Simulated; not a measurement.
System: H4O2 (charge +1, doublet). It need not be the lowest isomer of its formula. 
Structure (B3LYP-D3(BJ)/def2-TZVP minimum search):
SMILES: O.[OH2+]
```xyz
6

O     -1.0575    -0.0159    -0.0537
H     -1.2604     0.8555     0.3472
H     -1.1532    -0.6776     0.6637
O      1.0573    -0.0256     0.0537
H      1.2682     0.8434    -0.3482
H      1.1469    -0.6890    -0.6629
```
Charge +1, spin multiplicity 2.

Parts of the frozen-core correlation energy in cc-pVDZ (hartree). Frozen orbitals: 2; correlated occupied orbitals by spin: 8 and 7; virtual: 38 and 39. UHF or UKS for open shells. Spin-orbit coupling is left out. No relativistic terms. The program attaches cautions to this run: other roots.

| term | value |
|---|---|
| reference (HF) | -151.69396 |
| MP2 opposite-spin | -0.29119 |
| MP2 same-spin | -0.10071 |
| CCSD correlation | -0.41195 |
| (T) | -0.00810 |
| CCSDT minus CCSD(T) | -0.00045 |
| T1 diagnostic | 0.013 |
| largest doubles amplitude | 0.052 |
| <S^2> of the reference | 0.776 |
